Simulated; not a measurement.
The numbers below are computed, except where a source is named.
All-electron atom: Es8+ in [Rn] 5f2 6d1 7s2 (not the ground configuration). Code: a radial shooting solver on a logarithmic mesh with Libxc functionals. Model: Dirac Kohn-Sham, PBE, spin-unpolarised, spherical densities, finite nucleus; open shells fill j = l - 1/2 first; Fermi nuclear charge, rms radius 5.85 fm (estimated from 0.836 A^(1/3) + 0.57 fm).

Unscreened Slater integrals over Kohn-Sham orbitals (hartree). Large and small components are both included. Empty in this configuration: 5f7/2.

integral            value
F0(7s1/2,7s1/2)   0.41782
F0(7s1/2,6d3/2)   0.46717
G2(7s1/2,6d3/2)   0.11928
F0(7s1/2,6p3/2)   0.48462
G1(7s1/2,6p3/2)  0.065488
F0(7s1/2,5f5/2)   0.52134
G3(7s1/2,5f5/2)  0.034779
F0(7s1/2,5f7/2)   0.52030
G3(7s1/2,5f7/2)  0.035366
F0(6d3/2,6d3/2)   0.56603
F2(6d3/2,6d3/2)   0.30969
F0(6d3/2,6p3/2)   0.60488
F2(6d3/2,6p3/2)   0.32339
G1(6d3/2,6p3/2)   0.39387
G3(6d3/2,6p3/2)   0.25216
F0(6d3/2,5f5/2)   0.67539
F2(6d3/2,5f5/2)   0.25004
G1(6d3/2,5f5/2)  0.095985
G3(6d3/2,5f5/2)  0.088571
F0(6d3/2,5f7/2)   0.67349
F2(6d3/2,5f7/2)   0.25289
G3(6d3/2,5f7/2)  0.091740
G5(6d3/2,5f7/2)  0.074917
F0(6p3/2,6p3/2)   0.65736
F2(6p3/2,6p3/2)   0.36241
F0(6p3/2,5f5/2)   0.75914
F2(6p3/2,5f5/2)   0.32032
G2(6p3/2,5f5/2)   0.15082
G4(6p3/2,5f5/2)   0.12355
F0(6p3/2,5f7/2)   0.75648
F2(6p3/2,5f7/2)   0.32319
G2(6p3/2,5f7/2)   0.15690
G4(6p3/2,5f7/2)   0.12765
F0(5f5/2,5f5/2)    1.0129
F2(5f5/2,5f5/2)   0.52287
F4(5f5/2,5f5/2)   0.35038
F0(5f5/2,5f7/2)    1.0053
F2(5f5/2,5f7/2)   0.51902
F4(5f5/2,5f7/2)   0.34777
G2(5f5/2,5f7/2)   0.51803
G4(5f5/2,5f7/2)   0.34721
G6(5f5/2,5f7/2)   0.25856
F0(5f7/2,5f7/2)   0.99787
F2(5f7/2,5f7/2)   0.51551
F4(5f7/2,5f7/2)   0.34547
F6(5f7/2,5f7/2)   0.25726

Timing: the calculation behind this needed 0.2 s on one thread of AMD EPYC 7R43. The host was shared with other jobs.
